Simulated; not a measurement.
Relaxation of C$_{2}$H$_{9}$AlFNSi (15 atoms, charge 0, multiplicity 1), to a largest force component of 0.02 eV/Å in at most 40 steps.

Computed with RKS r2SCAN-D4/STO-3G.

```xyz
15
Properties=species:S:1:pos:R:3:forces:R:3
C 0.540 0.258 2.187 -0.65 4.18 0.49
N 1.021 -0.176 0.900 0.21 -2.11 -1.73
Si -0.355 -0.505 -0.258 0.41 1.00 -0.06
C 0.417 -1.427 -1.722 -5.42 -0.08 0.59
Al -1.292 1.506 -1.014 0.70 2.64 -1.38
F -0.285 2.742 -1.866 -2.55 -3.02 2.10
H -0.058 1.247 2.046 0.40 -1.21 0.89
H -0.116 -0.457 2.632 -0.90 -1.13 0.60
H 1.337 0.522 2.912 0.11 -0.36 -0.22
H 1.601 0.598 0.508 0.25 0.29 -0.07
H -1.356 -1.329 0.440 0.57 0.06 -0.17
H -0.466 -1.644 -2.408 1.42 0.33 0.54
H 0.747 -2.365 -1.395 1.50 -1.74 0.32
H 1.088 -0.810 -2.209 2.26 1.13 -1.41
H -2.842 1.788 -0.723 1.67 0.00 -0.49
```

**Question.** Where does it end, and by what steps?

**Answer.** It did not converge within its limit. Limits of this set-up: minimal basis. After 39 steps the energy has fallen by 1.208 eV; F6 moved furthest, 2.32 Å.

```tsv
step	energy less start (eV)	largest force component (eV/Å)	accepted
0	0.0000	5.415	yes
2	-1.1456	0.384	yes
4	-1.1635	0.345	yes
6	-1.1681	0.191	yes
8	-1.1731	0.078	yes
10	-1.1763	0.117	yes
12	-1.1775	0.114	yes
14	-1.1785	0.022	yes
16	-1.1791	0.059	yes
18	-1.1801	0.055	yes
20	-1.1809	0.107	yes
22	-1.1817	0.092	yes
24	-1.1826	0.105	yes
26	-1.1832	0.059	yes
28	-1.1844	0.097	yes
30	-1.1862	0.197	yes
32	-1.1902	0.276	yes
34	-1.1968	0.296	yes
36	-1.2050	0.120	yes
38	-1.2075	0.034	yes
39	-1.2076	0.033	yes
```

```xyz
15
Properties=species:S:1:pos:R:3
C 0.566 0.614 1.962
N 0.946 -0.439 0.936
Si -0.415 -0.605 -0.268
C 0.312 -1.524 -1.743
Al -1.370 1.452 -0.714
F -0.948 2.624 0.353
H 0.134 1.552 1.525
H -0.192 0.182 2.638
H 1.448 0.878 2.570
H 1.740 0.021 0.401
H -1.359 -1.510 0.371
H -0.465 -1.787 -2.470
H 0.794 -2.455 -1.423
H 1.067 -0.928 -2.271
H -2.281 1.874 -1.836
```

Time of the run: 100 s on 1 thread of Intel(R) Xeon(R) 6975P-C (Granite Rapids) (shared host), peak memory 0.19 GiB.
